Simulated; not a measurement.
Reactions of ClH3OSiSn (`[SiH3][O][Sn][Cl]`).

Program: an electronic-structure code. Geometries: PBE0-D4/def2-TZVP. ΔE: electronic, gas phase. CCSD(T)/CBS adds triple-zeta CCSD(T) − MP2 to the extrapolated MP2 energy (def2 sets, frozen cores). This one scheme is used for every species, atoms too. DFT in def2-TZVPP. No spin–orbit coupling; open shells (•) take unrestricted orbitals. Spin–orbit coupling would lower the free atoms: a little for Cl, O, Si; strongly for Sn. Elements past krypton have def2 core potentials. Bonds to Ga, Sn are less sure, by a few kJ/mol each and by 10 to 20 or more in all where they break to atoms, as the def2 sets lack core-valence functions. Scalar relativity is left out up to krypton. One conformer a species, not always the lowest.

```csv
reaction,CCSD(T)/CBS(def2) (eV)
`[SiH3][O][Sn][Cl]` → Cl• + 3 H• + O• + Si• + Sn•,?
`[SiH3][O][Sn][Cl]` + `O[SiH3]` → `[SiH3][O][Sn][O][SiH3]` + HCl,0.45
`[SiH3][O][Sn][Cl]` + `OB(O)O` → `OB(O)O[SiH3]` + `[OH][Sn][Cl]`,0.25
`[SiH3][O][Sn][Cl]` + CH₃SH → `C[S][Sn][O][SiH3]` + HCl,0.43
`[SiH3][O][Sn][Cl]` + NH₃ → `[NH2][Sn][O][SiH3]` + HCl,1.01
`[SiH3][O][Sn][Cl]` + `CC` → `C[CH2][Sn][Cl]` + `O[SiH3]`,1.35
`[SiH3][O][Sn][Cl]` + `[CH3][Ga]([CH3])[OH]` → `[CH3][Ga]([CH3])[O][SiH3]` + `[OH][Sn][Cl]`,?
`[SiH3][O][Sn][Cl]` → `[OH][Sn][Cl]` + `[SiH2]`,?
`[SiH3][O][Sn][Cl]` + H–F → `[F][Sn][O][SiH3]` + HCl,0.30
`[SiH3][O][Sn][Cl]` + H₂O → `[OH][Sn][Cl]` + `O[SiH3]`,0.32
```

Fill in the missing values. (An estimate is asked.)

The program gave: `[SiH3][O][Sn][Cl]` → Cl• + 3 H• + O• + Si• + Sn•: +23.33 eV; `[SiH3][O][Sn][Cl]` + `[CH3][Ga]([CH3])[OH]` → `[CH3][Ga]([CH3])[O][SiH3]` + `[OH][Sn][Cl]`: +0.08 eV; `[SiH3][O][Sn][Cl]` → `[OH][Sn][Cl]` + `[SiH2]`: +3.61 eV.

Largest T1 diagnostic: 0.017, for `[OH][Sn][Cl]`.

Wall times of runs on species here (2 to 14 atoms): PBE0-D4/def2-TZVPP single point (19 runs), 0.15 to 8 s each on 2 to 4 threads, plus one NVIDIA H100 GPU for 3 of the runs; PBE0-D4/def2-TZVP vibrational analysis (16 runs), 0.8 s to 2.8 min each on 2 to 4 threads, plus one NVIDIA H100 GPU for 2 of the runs. They ran on various AMD EPYC, Arm Neoverse and Intel Xeon processors (where recorded). Some hosts and some GPUs were shared, and the program was a development build.
